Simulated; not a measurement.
All-electron atom: U III in [Rn] 5f2.5 6d0.5 7p1 (fractional occupations, a model configuration). Method: scalar-relativistic Kohn-Sham, BLYP, spin-polarised, spherical densities, point nucleus; open shells are filled with parallel spins first (spin-orbit coupling, left out, can overturn this in heavy ions); computed with a radial shooting solver on a logarithmic mesh with Libxc functionals.

Normalised radial functions P(r) = r R(r), r in bohr:

```
   r/bohr * 6s down, o 5f up, + 6d down (the largest magnitude, 0.953, reaches the edge; | marks zero, & curves that meet)
0.0005477                             &*
0.0007543                             & *
 0.001039                             & *
  0.00143                             & *
  0.00197                             &  *
 0.002713                             &  *
 0.003736                             &   *
 0.005145                             &   *
 0.007085                             &  *
 0.009757                             &  *
  0.01344                             &*
   0.0185                            *&
  0.02548                         *   o+
  0.03509                       *     o +
  0.04833                         *   |o +
  0.06655                             |*o +
  0.09239                             |   &  *
   0.1272                             | +    &
   0.1752                          *+ |          o
   0.2413                  *    +     |           o
   0.3323                         &   |        o
   0.4576                           o |  +        *
   0.6302              o              |        +   *
   0.8678     o              *        |     +
    1.195  * o                    +   |
    1.646    *     o  +               |
    2.266         +       &           |
    3.121             +          o *  |
    4.298                     +     o *
    5.919                           + &
    8.152                             &
    11.23                             &
```

6s down: eigenvalue -64.245 eV, 5 radial nodes at r = 0.0154, 0.0632, 0.163, 0.358, 0.778 bohr, <r> = 1.46 bohr, 90 % of the charge inside 2.07 bohr. 5f up: eigenvalue -21.163 eV, 1 radial node at r = 0.438 bohr, <r> = 1.39 bohr, 90 % of the charge inside 2.22 bohr. 6d down (empty): eigenvalue -16.171 eV, 3 radial nodes at r = 0.155, 0.414, 1.07 bohr, <r> = 2.64 bohr, 90 % of the charge inside 3.90 bohr.

Time and hardware: the run behind this needed 0.51 s (wall time) on one thread (processor not recorded).
